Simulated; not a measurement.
Values are calculated unless marked as measured or tabulated.
Task: Coherent X-ray form factor from a spherical all-electron density. Code: a radial shooting solver on a logarithmic mesh with Libxc functionals. Model: scalar-relativistic Kohn-Sham, LDA (Slater exchange, VWN5 correlation), spin-polarised, spherical densities, finite nucleus; Fermi nuclear charge, rms radius of each element as measured or else 0.836 A^(1/3) + 0.57 fm.

sin(theta)/lambda (1/angstrom),f0 (electrons)
0.05,62.842
0.1,62.372
0.15,61.603
0.2,60.556
0.25,59.258
0.3,57.742
0.4,54.198
0.5,50.221
0.6,46.083
0.8,38.139
1,31.386
1.25,24.977
1.5,20.565
2,15.650

The species is in the configuration that NIST lists as its ground one. Which atom or ion scatters so?

Result: The polonium ion Po21+, [Kr] 4d10 4f14 5s2 5p1. Extrapolating in s^2 from the first two rows gives f0(0) = 63.0, near the electron count 63; among species with that count, the fall with angle is slower the higher Z, and the table is that of Z = 84.

Run time: the run behind this took 0.24 s of wall time on one thread (processor not recorded).
